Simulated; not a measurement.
The structure below was handed to an optimiser as a first guess. LaCl3 (intended: SMILES [Cl][La]([Cl])[Cl]), all coordinates scaled by 0.88.

```xyz
4

La     0.2616    -0.2715    -0.8575
Cl    -1.6247    -0.8382     0.1107
Cl    -0.0117     1.8158    -0.2376
Cl     1.3748    -0.7061     0.9844
```
Charge 0, spin multiplicity 1.

**Question.** What does the optimisation end at, by PBE/def2-TZVP with def2 ECPs, restricted?

**Answer.** After 8 energy evaluations the energy has fallen by 4.92 eV and the intended bonds are there. The end point (C3v): minimum.

Final geometry:
```xyz
4

La     0.1176    -0.1220    -0.3853
Cl    -2.2078    -1.2701    -0.1182
Cl     0.0679     2.4749    -0.6098
Cl     2.0223    -1.0828     1.1134
```

Spin–orbit coupling is left out, which matters for heavy atoms. Bonds are judged by distance (1.2 times the sum of covalent radii, 1.32 for bridging hydrogen, 1.5 where pieces are held stiffly; atoms across a flat four-ring of two O, N, S or halogen bridges, and doubly bridged s-block atoms, are not joined).
